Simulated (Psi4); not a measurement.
Intended: GeI2, charge -1, doublet, geometry from GFN2-xTB (a state made from the parent by changing its charge; the spin is typed, not shown lowest) (all electrons, no relativity) (a gas-phase anion, which may not be bound at this level), Psi4 with CAM-B3LYP/STO-3G.

Psi4 was given this input:
```
memory 2 GB

molecule {
-1 2
  Ge    0.00262673   -0.01192623    1.28932309
  I     1.10279430   -1.88448564   -0.40894272
  I    -1.10438024    1.89168638   -0.36951650
}

set basis sto-3g
set reference uks
set scf_type pk

single_point('cam-b3lyp')
print_variables()
```

What the program printed (banner, timings and long lists left out):

```
Traceback (most recent call last):
  File "psi4", line 375, in <module>
  File "<string>", line 25, in <module>

NameError: name 'single_point' is not defined

Printing out the relevant lines from the Psithon --> Python processed input file:
    """)
    core.IO.set_default_namespace("")
    core.set_global_option("BASIS", "sto-3g")
    core.set_global_option("REFERENCE", "uks")
    core.set_global_option("SCF_TYPE", "pk")
--> single_point('cam-b3lyp')
    print_variables()

!-------------------------------------!
!                                     !
!  name 'single_point' is not defined !
!                                     !
!-------------------------------------!
```

Why isn't this the intended calculation, and what should change?

The driver's name is misspelt. The program stops before any SCF cycle: `NameError: name 'single_point' is not defined`. Mend: energy(...).
```diff
-single_point('cam-b3lyp')
+energy('cam-b3lyp')
 print_variables()
```
The mended run converges to -15759.18993 Eh.
